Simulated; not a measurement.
Reactions of `F[SiH2][SiH](F)Br`.

Gas-phase electronic energies from the program, PBE0-D4/def2-TZVP geometries. CCSD(T)/CBS is the MP2 limit (def2-TZVPP, def2-QZVPP) plus CCSD(T) − MP2 in def2-TZVPP, frozen cores. This one scheme is used for every species, atoms too. Functionals use def2-TZVPP. No spin–orbit coupling; open shells (•) take unrestricted orbitals. Spin–orbit coupling would lower the free atoms: clearly for Br. Bonds to Br are less sure, by a few kJ/mol each and by 10 to 20 or more in all where they break to atoms, as the def2 sets lack core-valence functions. Scalar relativity is left out up to krypton. One conformer a species, not always the lowest.

| reaction | CCSD(T)/CBS(def2) (kJ/mol) |
| --- | --- |
| `F[SiH2][SiH](F)Br` + NH₃ → `N[SiH](F)Br` + `F[SiH3]` | -90 |
| `F[SiH2][SiH](F)Br` → Br• + `F[SiH][SiH2]F`• | 426 |
| `F[SiH2][SiH](F)Br` + H₂O → `O[SiH](F)[SiH2]F` + HBr | ? |
| `F[SiH2][SiH](F)Br` + H–F → `F[SiH2][SiH](F)F` + HBr | ? |
| `F[SiH2][SiH](F)Br` + `N[SiH2]F` → `N[SiH](F)Br` + `F[SiH2][SiH2]F` | 2 |
| `F[SiH2][SiH](F)Br` + CH₃NH₂ → `CN[SiH](F)Br` + `F[SiH3]` | ? |
| `F[SiH2][SiH](F)Br` + ethylene → `C=C[SiH](F)Br` + `F[SiH3]` | -30 |
| `F[SiH2][SiH](F)Br` + H₂S → `F[SiH2][SiH](F)S` + HBr | 31 |
| `F[SiH2][SiH](F)Br` + `O=CO` → `O=CO[SiH](F)Br` + `F[SiH3]` | -110 |
| `F[SiH2][SiH](F)Br` + `C#CO[SiH2]F` → `F[SiH2][SiH](F)F` + `C#CO[SiH2]Br` | 6 |

Q: Fill in the missing values. (An estimate is asked.)

A: The calculation gave: `F[SiH2][SiH](F)Br` + H₂O → `O[SiH](F)[SiH2]F` + HBr: -4.0 kJ/mol; `F[SiH2][SiH](F)Br` + H–F → `F[SiH2][SiH](F)F` + HBr: -41.2 kJ/mol; `F[SiH2][SiH](F)Br` + CH₃NH₂ → `CN[SiH](F)Br` + `F[SiH3]`: -96.2 kJ/mol.

Largest T1 diagnostic: 0.016, for `O=CO`.

Wall-clock times of runs on species here (2 to 10 atoms): PBE0-D4/def2-TZVPP single point (22 runs), 0.15 to 11 s each on 2 to 4 threads; PBE0-D4/def2-TZVP vibrational analysis (19 runs), 0.8 s to 4.3 min each on 2 to 4 threads, plus one NVIDIA H100 GPU for one of the runs. They ran on various AMD EPYC, Arm Neoverse and Intel Xeon processors (where recorded). Some hosts and some GPUs were shared, and the program was a development build.
